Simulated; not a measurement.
Program: an electronic-structure code.

The input (input.yaml):

```yaml
crystal:
  periodic: [false, false, false]
  atoms:
    - { symbol: F, position_ang: [-2.716085, -0.373289, 0.138201] }
    - { symbol: C, position_ang: [-1.965965, 0.716011, 0.469551] }
    - { symbol: C, position_ang: [-0.641303, 0.889383, 0.143374] }
    - { symbol: C, position_ang: [0.184872, -0.065486, -0.719711] }
    - { symbol: Si, position_ang: [1.691428, -0.877927, 0.121079] }
    - { symbol: H, position_ang: [-2.489926, 1.482368, 1.088106] }
    - { symbol: H, position_ang: [-0.188965, 1.858488, 0.482848] }
    - { symbol: H, position_ang: [-0.46564, -0.867476, -1.080551] }
    - { symbol: H, position_ang: [0.533983, 0.4669, -1.610215] }
    - { symbol: H, position_ang: [1.297132, -1.617395, 1.26843] }
    - { symbol: H, position_ang: [2.664659, 0.119751, 0.539907] }
    - { symbol: H, position_ang: [2.3414, -1.739098, -0.838404] }
basis:
  gaussian: { orbitals: STO-3G }
hamiltonian:
  xc: pbe0
md:
  timestep: 1.0
  n_steps: 25
  ensemble: nve
  temperature: 100.0
  initial_velocities: maxwell_boltzmann
  seed: 429508
  temperature_schedule: [{ n_steps: 10, end_temperature: 100.0 }]
scf:
  lower_state_search: "off"
```

Launched with:

```bash
$ dft run input.yaml --threads 1 --pin off --max-ram 2048MiB --backend cpu --events-out ev --progress --plain --runs-dir out
```

**Question.** What does the program answer?

**Answer.** The input was rejected before any iteration.

```
Error: invalid value for `md.temperature_schedule`: only applies to ensemble: nvt_langevin, nvt_nose_hoover or npt_langevin, whose set-point it moves — drop it or switch ensemble
```

Time and hardware: the PBE0/STO-3G dynamics run behind this (12 atoms in its input) lasted 0.03 s of wall time on one thread of Intel Xeon Platinum 8259CL (Skylake/Cascade Lake). The host was shared with other jobs. The program was a development build.
